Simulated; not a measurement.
Harmonic frequencies (cm⁻¹) at PBE0-D4/def2-TZVP from the program: 75, 193, 235, 381, 471, 677, 774, 810, 833, 931, 956, 1101, 1143, 1184, 1294, 1366, 1493, 1648, 2602, 2706, 3008, 3121, 3522, 3611.

Each molecule was computed in one conformer, which needn't be the lowest.

(1) Which molecule is it?
A. `CB(N)S`
B. `CNBS`
C. `BSCN`
D. `BNCS`

Results:

(1) C.

Wall-clock times of runs on species here: PBE0-D4/def2-TZVP vibrational analysis (4 runs), 1.9 to 2.9 min each. They ran on 2 threads of Arm Neoverse V1 or Intel Xeon Platinum 8375C (where recorded). Some shared hosts; development build.
